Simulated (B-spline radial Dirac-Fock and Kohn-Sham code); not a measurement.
The Bk atom: differential elastic cross section for positrons at 176 eV

Level of theory: relativistic (Dirac) partial waves in the static field of the Dirac-Fock atom, without polarisation or absorption potentials; an atomic code on a B-spline grid. Below a few hundred eV the neglected polarisation potential matters, most of all at small angles.

| θ (°) | dσ/dΩ (a₀²/sr) |
| --- | --- |
| 0 | 171 |
| 1 | 169 |
| 2 | 162 |
| 3 | 152 |
| 5 | 124 |
| 7 | 93.7 |
| 10 | 55.8 |
| 15 | 22.3 |
| 20 | 10.2 |
| 25 | 5.50 |
| 30 | 3.31 |
| 40 | 1.58 |
| 50 | 0.961 |
| 60 | 0.647 |
| 70 | 0.464 |
| 80 | 0.352 |
| 90 | 0.279 |
| 100 | 0.229 |
| 110 | 0.194 |
| 120 | 0.169 |
| 130 | 0.151 |
| 140 | 0.138 |
| 150 | 0.129 |
| 160 | 0.123 |
| 170 | 0.119 |
| 180 | 0.118 |

The total elastic cross section is 24.3 a₀², the first transport cross section 3.87 a₀² and the second, weighted with (3/2) sin²θ, 6.57 a₀². The mean deflection is ⟨1 − cos θ⟩ = 0.159, and 4.6 % of the collisions scatter beyond 90°.

Values without a named source are computed, but for edge energies of neutral atoms, which are taken from tables.
